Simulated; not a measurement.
Mean bond length (Å) of eight silicon and germanium compounds: PBE-D3(BJ) beside B3LYP-D3(BJ), computed with an electronic-structure code for isolated molecules in the bases named; differences from unrounded values. The eight are the first of their class met in an unordered collection, after screening for sound electronic states; none was chosen by its value. Each level has its own optimised geometry.

```json
[
 {"molecule": "silylphosphine (H₅PSi), SMILES [SiH3]P", "basis": "def2-TZVP", "B3LYP-D3(BJ)": "1.592"},
 {"molecule": "C2H6OSi, SMILES C[SiH2]C=O", "basis": "def2-SVP", "B3LYP-D3(BJ)": "1.383"},
 {"molecule": "C2H4N2OSi, SMILES O[SiH]1N=CC=N1", "basis": "def2-SVP", "B3LYP-D3(BJ)": "1.399"},
 {"molecule": "CH6ClFSi2, SMILES F[Si@](C)([SiH3])Cl", "basis": "def2-SVP", "B3LYP-D3(BJ)": "1.570"},
 {"molecule": "CH₈ClNSi₂, SMILES C[SiH2]N[SiH2]Cl", "basis": "def2-SVP", "B3LYP-D3(BJ)": "1.478"},
 {"molecule": "C3H8OSi2, SMILES CO[Si@@H]1C=C[SiH2]1", "basis": "def2-SVP", "B3LYP-D3(BJ)": "1.469"},
 {"molecule": "Si(F)(Br)(OH)(OMe) (CH4BrFO2Si), SMILES CO[Si](O)(F)Br", "basis": "def2-SVP", "B3LYP-D3(BJ)": "1.421"},
 {"molecule": "C3H8FNSi, SMILES C/N=C/[C@H](F)[SiH3]", "basis": "def2-SVP", "B3LYP-D3(BJ)": "1.348"}
]
```

Question: Estimate the PBE-D3(BJ) values and say how PBE-D3(BJ) differs from B3LYP-D3(BJ) over the set. (Estimate from the structure and the level; the computed values follow.)

Answer: 
| molecule | PBE-D3(BJ) | difference |
|---|---|---|
| silylphosphine (H₅PSi), SMILES [SiH3]P | 1.603 | 0.012 |
| C2H6OSi, SMILES C[SiH2]C=O | 1.392 | 0.009 |
| C2H4N2OSi, SMILES O[SiH]1N=CC=N1 | 1.409 | 0.010 |
| CH6ClFSi2, SMILES F[Si@](C)([SiH3])Cl | 1.579 | 0.009 |
| CH₈ClNSi₂, SMILES C[SiH2]N[SiH2]Cl | 1.487 | 0.009 |
| C3H8OSi2, SMILES CO[Si@@H]1C=C[SiH2]1 | 1.478 | 0.009 |
| Si(F)(Br)(OH)(OMe) (CH4BrFO2Si), SMILES CO[Si](O)(F)Br | 1.430 | 0.009 |
| C3H8FNSi, SMILES C/N=C/[C@H](F)[SiH3] | 1.357 | 0.008 |
PBE-D3(BJ) lies below B3LYP-D3(BJ) in 0 and above it in 8 of the eight; the mean signed difference is 0.009 and the largest 0.012 Å.
